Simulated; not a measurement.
Results of a calculation; reference values are marked as such.
All-electron atom: Mo18+ in [Ar] 3d6.

Code: a radial shooting solver on a logarithmic mesh with Libxc functionals. Model: scalar-relativistic Kohn-Sham, PBEsol, spin-polarised, spherical densities, finite nucleus; open shells are filled with parallel spins first (spin-orbit coupling, left out, can overturn this in heavy ions); Fermi nuclear charge, rms radius 4.4091 fm.

Energy parts (eV):
total: -105764.159
kinetic: 109184.726
electron-nucleus: -241084.446
Hartree: 28936.150
exchange-correlation: -2800.589

Orbitals (lengths in bohr, moments of r in powers of bohr; <r^-3> diverges for s and p1/2):
orbital  occ.  eigenvalue (eV)  <r^-3>  <1/r>      <r^4>      <r>
1s up       1        -20389.04       -  43.53  7.220e-06  0.03518
1s down     1        -20388.95       -  43.53  7.218e-06  0.03518
2s up       1        -3373.762       -  9.820   0.001318   0.1534
2s down     1        -3365.601       -  9.837   0.001311   0.1532
2p up       3        -3079.015    2557  9.545  0.0009421   0.1337
2p down     3        -3072.858    2566  9.560  0.0009348   0.1334
3s up       1        -988.4905       -  3.559    0.05435   0.4085
3s down     1        -978.4856       -  3.541    0.05515   0.4099
3p up       3        -891.8282   489.3  3.418    0.05573   0.4040
3p down     3        -881.6211   482.5  3.399    0.05678   0.4058
3d up       5        -742.2556   68.43  3.231    0.04738   0.3731
3d down     1        -730.3570   67.74  3.214    0.04897   0.3756
4s up       0        -444.7284       -  1.671     0.9167   0.8515
4s down     0        -441.4708       -  1.661     0.9346   0.8557
4p up       0        -409.4094   143.0  1.600      1.039   0.8731
4p down     0        -406.2178   140.8  1.590      1.062   0.8780
4d up       0        -356.2158   19.50  1.492      1.200   0.8920
4d down     0        -352.9126   19.33  1.483      1.236   0.8987
4f up       0        -305.0700   3.836  1.322      1.097   0.8670
4f down     0        -301.8076   3.684  1.305      1.147   0.8776

The highest occupied level is 3d down at -730.36 eV. The density falls to 0.001 e/bohr^3 at r = 1.23 bohr. For comparison, the ionisation energy in NIST's Atomic Spectra Database is 758 eV (theoretical). In exact Kohn-Sham theory the highest level is minus the ionisation energy, but local and semilocal functionals leave it too shallow, through self-interaction and a potential that decays too fast; potentials with the right tail come closer. Spin moment in Bohr magnetons: 4. The electron density at the nucleus is 9.249e+04 e/bohr^3 (large components only).

Timing: the run behind this needed 0.19 s (wall time) on one thread of Arm Neoverse N1. The host was shared with other jobs, which can slow a run.
